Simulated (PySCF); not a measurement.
ClCu, charge -1, doublet, at a GFN2-xTB geometry (such geometries of metal compounds can be far from the true shape) (the multiplicity is a formal guess) (in this run its highest filled SCF level lies above zero, so its values depend strongly on the basis, on diffuse functions most of all). Base run: B3LYP/6-31G* (PySCF).

The PySCF input:
```python
from pyscf import gto, scf, dft

mol = gto.Mole()
mol.atom = '''
    Cu   -0.000000   -0.000000   -0.789398
    Cl    0.000000    0.000000    1.346620
'''
mol.basis = '6-31g*'
mol.charge = -1
mol.spin = 1
mol.verbose = 3
mol.build()

mf = dft.UKS(mol)
mf.xc = 'b3lyp'
mf.kernel()
mf.analyze()
```

The base run was repeated with changes; each row names its change, and settings that it needs were set with it.

| change | ΔE vs base (eV) | <S^2> | SCF cycles | outcome |
|---|---|---|---|---|
| base | 0.00 | 0.764 | 11 | converged |
| charge = 0; multiplicity = 1 | 1.25 | 0.000 | 12 | converged |
| charge = 0; multiplicity = 3 | 2.48 | 2.001 | 15 | converged |
| reference = restricted open-shell | 0.04 | 0.750 | 14 | converged |
| charge = -1; multiplicity = 4 | 3.19 | 3.751 | 27 | converged |
| charge = -2; multiplicity = 1 | 5.44 | 0.000 | 12 | converged |
| charge = -1; multiplicity = 6 | 9.50 | 8.753 | 14 | converged |
| charge = 1; multiplicity = 2 | … | … | 16 | converged |
| charge = 1; multiplicity = 2; reference = restricted open-shell | - | - | 50 | not converged |

**Question.** Complete the blanks.

**Answer.** 
- charge = 1; multiplicity = 2, ΔE vs base (eV): 10.23
- charge = 1; multiplicity = 2, <S^2>: 0.752

Open shells are given as the SCF converged; they aren't shown to be the lowest states, and a large step between rows can be another state.

All states are at the same geometry, so the differences are vertical. Another spin state of an ion may lie lower. Anions depend strongly on diffuse functions, and one that lies above the neutral species isn't bound at this level. A row whose <S^2> is well above S(S+1) is a mixture of spin states.
